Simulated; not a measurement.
Results of a calculation; reference values are marked as such.
Sn4+, 46 electrons, occupied as [Ar] 3d10 4s1.75 4p6 4d10 5d0.25 (fractional occupations, a model configuration). Code: a radial shooting solver on a logarithmic mesh with Libxc functionals. Model: Dirac Kohn-Sham, PBEsol, spin-unpolarised, spherical densities, point nucleus; open shells fill j = l - 1/2 first.

Unscreened Slater integrals over Kohn-Sham orbitals (hartree). Large and small components are both included. Empty in this configuration: 5s1/2.

\begin{tabular}{lr}
integral & value \\ \hline
F0(5d3/2,5d3/2) & 0.29059 \\
F2(5d3/2,5d3/2) & 0.15697 \\
F0(5d3/2,4d5/2) & 0.37185 \\
F2(5d3/2,4d5/2) & 0.083982 \\
G2(5d3/2,4d5/2) & 0.026488 \\
G4(5d3/2,4d5/2) & 0.021476 \\
F0(5d3/2,4d3/2) & 0.37232 \\
F2(5d3/2,4d3/2) & 0.083189 \\
G0(5d3/2,4d3/2) & 0.022325 \\
G2(5d3/2,4d3/2) & 0.026495 \\
F0(5d3/2,4p3/2) & 0.37859 \\
F2(5d3/2,4p3/2) & 0.072201 \\
G1(5d3/2,4p3/2) & 0.031620 \\
G3(5d3/2,4p3/2) & 0.023903 \\
F0(5d3/2,5s1/2) & 0.33820 \\
G2(5d3/2,5s1/2) & 0.11072 \\
F0(4d5/2,4d5/2) & 0.84885 \\
F2(4d5/2,4d5/2) & 0.42847 \\
F4(4d5/2,4d5/2) & 0.28292 \\
F0(4d5/2,4d3/2) & 0.85360 \\
F2(4d5/2,4d3/2) & 0.43075 \\
G2(4d5/2,4d3/2) & 0.43042 \\
G4(4d5/2,4d3/2) & 0.28425 \\
F0(4d5/2,4p3/2) & 0.91923 \\
F2(4d5/2,4p3/2) & 0.46394 \\
G1(4d5/2,4p3/2) & 0.58955 \\
G3(4d5/2,4p3/2) & 0.36346 \\
F0(4d5/2,5s1/2) & 0.53780 \\
G2(4d5/2,5s1/2) & 0.079737 \\
F0(4d3/2,4d3/2) & 0.85845 \\
F2(4d3/2,4d3/2) & 0.43315 \\
F0(4d3/2,4p3/2) & 0.92532 \\
F2(4d3/2,4p3/2) & 0.46805 \\
G1(4d3/2,4p3/2) & 0.59545 \\
G3(4d3/2,4p3/2) & 0.36732 \\
F0(4d3/2,5s1/2) & 0.53881 \\
G2(4d3/2,5s1/2) & 0.077447 \\
F0(4p3/2,4p3/2) & 1.0103 \\
F2(4p3/2,4p3/2) & 0.52982 \\
F0(4p3/2,5s1/2) & 0.55217 \\
G1(4p3/2,5s1/2) & 0.042960 \\
F0(5s1/2,5s1/2) & 0.44640 \\
\end{tabular}

The run behind this took 0.18 s (wall time) on one thread (processor not recorded).
